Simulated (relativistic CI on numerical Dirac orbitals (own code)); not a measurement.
**Radial parameters of At73+**

Computed by Dirac-Coulomb-Breit CI, separate exchange-only KLI orbitals for each configuration, model QED, unscaled Slater integrals (own radial code, finite nucleus).

Slater integrals F^k, G^k are unscaled and averaged over j, outside the closed core [Ne]; ζ comes from projecting the Hamiltonian with its Breit term on Σ l·s of the shell.

- 3s 3p: G^1(3s,3p) = 819560, ζ(3p) = 3.8737e+06 cm⁻¹; <r>(3s) = 0.1523, <r^2>(3s) = 0.0266, <r>(3p) = 0.1508, <r^2>(3p) = 0.02645 (bohr units).
- 3p2: F^2(3p,3p) = 639990, ζ(3p) = 3.8738e+06 cm⁻¹; <r>(3p) = 0.1509, <r^2>(3p) = 0.02648 (bohr units).
- 3s 3d: G^2(3s,3d) = 523470, ζ(3d) = 509650 cm⁻¹; <r>(3s) = 0.1523, <r^2>(3s) = 0.02661, <r>(3d) = 0.1343, <r^2>(3d) = 0.02078 (bohr units).

Averages of the first 10 configurations, taken without configuration mixing, which lowers the lowest level and can move excited configurations by several eV; other configurations of the list can lie among them:

| Configuration | Parity | States | Average energy above the lowest level (eV) |
| --- | --- | --- | --- |
| 3s2 | even | 1 | 4.3 |
| 3s 3p | odd | 12 | 673.3 |
| 3p2 | even | 15 | 1370.7 |
| 3s 3d | even | 20 | 1251.7 |
| 3d2 | even | 45 | 2513.9 |
| 3p 3d | odd | 60 | 1936.8 |
| 3p 4s | odd | 12 | 5209.4 |
| 3d 4s | even | 20 | 5772.9 |
| 3s 4s | even | 4 | 4520.9 |
| 3s 4p | odd | 12 | 4804.6 |

The calculation behind this took 0.49 s on one thread (processor not recorded).
